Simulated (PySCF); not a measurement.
**Radial density of Po³⁸⁺ (polonium, charge +38)**

r2SCAN, [Kr] 4d10, closed-shell 1S. Computed with PySCF 2.14 in an uncontracted even-tempered set (19 s from 3.9 bohr⁻², ratio 2.5; 14 p from 5.1 bohr⁻², ratio 2.5; 9 d from 5.1 bohr⁻², ratio 2.5; 4 f from 26 bohr⁻², ratio 2.7; 3 g from 40 bohr⁻², ratio 2.7), with the spin-free X2C one-electron Hamiltonian (Gaussian nucleus).

| r (bohr) | 4πr²ρ (e/bohr) |
| --- | --- |
| 0.0183 | 104.3 |
| 0.0308 | 129.5 |
| 0.0519 | 159.7 |
| 0.0872 | 126.6 |
| 0.147 | 141.1 |
| 0.247 | 61.14 |
| 0.415 | 56.70 |
| 0.698 | 2.493 |
| 1.17 | 0.002434 |

Densities and radii are taken from the X2C orbitals without a picture-change correction, which distorts them close to the nucleus.

Spin-orbit coupling, which splits the p, d and f shells strongly at this Z, is absent.

The PySCF run behind this took 5.1 s of wall time on 2 threads of Arm Neoverse V1. The host was shared, so the time is rough. Work shared with other runs, such as the integrals, isn't counted.
